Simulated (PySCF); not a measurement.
## NMR parameters of Zr(C5H4CHO)Cl3

Zr(C5H4CHO)Cl3, C6H5Cl3OZr, point group C1.

Geometry:
```json
{"atom": "Zr1", "x (Å)": "0.498", "y (Å)": "-0.013", "z (Å)": "-1.447"}
{"atom": "C2", "x (Å)": "-0.808", "y (Å)": "-0.016", "z (Å)": "0.676"}
{"atom": "C3", "x (Å)": "-2.282", "y (Å)": "-0.081", "z (Å)": "0.608"}
{"atom": "O4", "x (Å)": "-2.904", "y (Å)": "-1.110", "z (Å)": "0.669"}
{"atom": "C5", "x (Å)": "0.065", "y (Å)": "-1.138", "z (Å)": "0.754"}
{"atom": "C6", "x (Å)": "1.384", "y (Å)": "-0.652", "z (Å)": "0.812"}
{"atom": "C7", "x (Å)": "1.339", "y (Å)": "0.772", "z (Å)": "0.782"}
{"atom": "C8", "x (Å)": "-0.011", "y (Å)": "1.165", "z (Å)": "0.707"}
{"atom": "H9", "x (Å)": "-2.791", "y (Å)": "0.909", "z (Å)": "0.508"}
{"atom": "H10", "x (Å)": "-0.260", "y (Å)": "-2.178", "z (Å)": "0.750"}
{"atom": "H11", "x (Å)": "2.291", "y (Å)": "-1.256", "z (Å)": "0.855"}
{"atom": "H12", "x (Å)": "2.202", "y (Å)": "1.436", "z (Å)": "0.799"}
{"atom": "H13", "x (Å)": "-0.388", "y (Å)": "2.186", "z (Å)": "0.657"}
{"atom": "Cl14", "x (Å)": "2.715", "y (Å)": "-0.016", "z (Å)": "-2.217"}
{"atom": "Cl15", "x (Å)": "-0.553", "y (Å)": "1.841", "z (Å)": "-2.436"}
{"atom": "Cl16", "x (Å)": "-0.532", "y (Å)": "-1.882", "z (Å)": "-2.410"}
```

GIAO calculations in PySCF 2.14 on the PBE0-D3(BJ)/def2-SVP structure: isolated species, scalar relativity only through the core potential, equivalent atoms averaged; basis pcSseg-1 (def2-TZVP on Zr).

Q: Give the isotropic shieldings (ppm) with KT2, PBE0.

A: 
| atoms | environment | KT2 | PBE0 |
| --- | --- | --- | --- |
| Cl14/Cl15/Cl16 | chlorine bonded to Zr | 411 | 450 |
| O4 | oxygen bonded to C | -300.2 | -360.5 |
| C3 | carbon bonded to C, O, H | 10.8 | -2.0 |
| C2 | carbon bonded to 3 C, Zr | 60.9 | 54.1 |
| C6/C7 | carbon bonded to 2 C, Zr, H | 70.1 | 62.2 |
| C5/C8 | carbon bonded to 2 C, Zr, H | 70.9 | 61.8 |
| H9 | hydrogen on a carbon bonded to C, O | 21.35 | 21.29 |
| H10/H13 | hydrogen on a carbon bonded to 2 C, Zr | 24.15 | 23.98 |
| H11/H12 | hydrogen on a carbon bonded to 2 C, Zr | 24.71 | 24.61 |
| HOMO–LUMO gap (eV) | – | 2.94 | 5.27 |

Q: And the chemical shifts, against references computed in the same way?

A: 
```tsv
atoms	nucleus, reference	KT2	PBE0
Cl14/Cl15/Cl16	³⁵Cl, HCl	532	494
O4	¹⁷O, H2O	630.9	695.0
C3	¹³C, TMS	172.4	186.4
C2	¹³C, TMS	122.3	130.3
C6/C7	¹³C, TMS	113.1	122.2
C5/C8	¹³C, TMS	112.3	122.6
H9	¹H, TMS	9.83	9.98
H10/H13	¹H, TMS	7.03	7.28
H11/H12	¹H, TMS	6.47	6.66
```

Q: Which part of the shielding of Cl14/Cl15/Cl16 depends on the functional?

A: Diamagnetic: KT2 1151, PBE0 1149 ppm; paramagnetic: KT2 -740, PBE0 -700 ppm. The diamagnetic part, set mainly by inner electrons, hardly moves; the paramagnetic part goes with low-lying magnetically allowed excitations and carries the spread.

Zr is described by an effective core potential, so it has no shielding of its own here; spin–orbit effects on the atoms bonded to it, which can be large, are absent, and the values of these neighbours are rough. The averaged Cl atoms aren't alike in the static structure (σ from 400 to 434 ppm); the average presumes fast exchange among these sites. Unscaled 17O shifts of doubly bonded oxygen tend to come out too high, by tens of ppm or more. Experimental scales use liquid or dissolved standards, which lie at an offset from isolated H2O (liquid H2O: subtract about 36 ppm).

Wall times with 16 atoms in the input: PBE0/pcSseg-1 Zr:def2-TZVP NMR shielding, 79 s; KT2/pcSseg-1 Zr:def2-TZVP NMR shielding, 86 s. They ran on one thread of Arm Neoverse V2. Each time covers all that its run computed. The hosts were shared, so the times are rough.
